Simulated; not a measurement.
Problem. Ts I, 117 electrons, occupied as [Rn] 5f14 6d10 7p5 7d2 (a chosen configuration; the ground configuration is not known). Method: Dirac Kohn-Sham, B86b exchange with PBE correlation, spin-unpolarised, spherical densities, finite nucleus; open shells fill j = l - 1/2 first; Fermi nuclear charge, rms radius 6.13 fm (estimated from 0.836 A^(1/3) + 0.57 fm); computed with a radial shooting solver on a logarithmic mesh with Libxc functionals.

Spin-orbit splittings of the eigenvalues, e(l+1/2) - e(l-1/2), with zeta = 2 splitting/(2l+1) and mean radii in bohr:

| shell | occ. | splitting (eV) | zeta (eV) | <r> j=l-1/2 | <r> j=l+1/2 |
|---|---|---|---|---|---|
| 2p | 6 | 14030 | 9352 | 0.02800 | 0.04237 |
| 3p | 6 | 3419 | 2279 | 0.09028 | 0.1159 |
| 3d | 10 | 547.8 | 219.1 | 0.09851 | 0.1053 |
| 4p | 6 | 988.7 | 659.1 | 0.2060 | 0.2521 |
| 4d | 10 | 151.1 | 60.42 | 0.2430 | 0.2548 |
| 4f | 14 | ? | ? | 0.2337 | 0.2392 |
| 5p | 6 | 292.2 | 194.8 | 0.4191 | 0.5071 |
| 5d | 10 | 39.91 | 15.96 | 0.5307 | 0.5554 |
| 5f | 14 | 9.150 | 2.614 | 0.6198 | 0.6341 |
| 6p | 6 | 68.48 | 45.66 | 0.8669 | 1.078 |
| 6d | 10 | 6.439 | 2.575 | 1.291 | 1.370 |
| 7p | 5 | 9.710 | 6.473 | 2.078 | 2.756 |
| 7d | 2 | 0.2524 | 0.1010 | 5.242 | 5.802 |

Estimate the 4f splitting.

Solution. 45.09 eV (zeta = 12.88 eV).

The run behind this took 0.24 s (wall time) on one thread (processor not recorded).
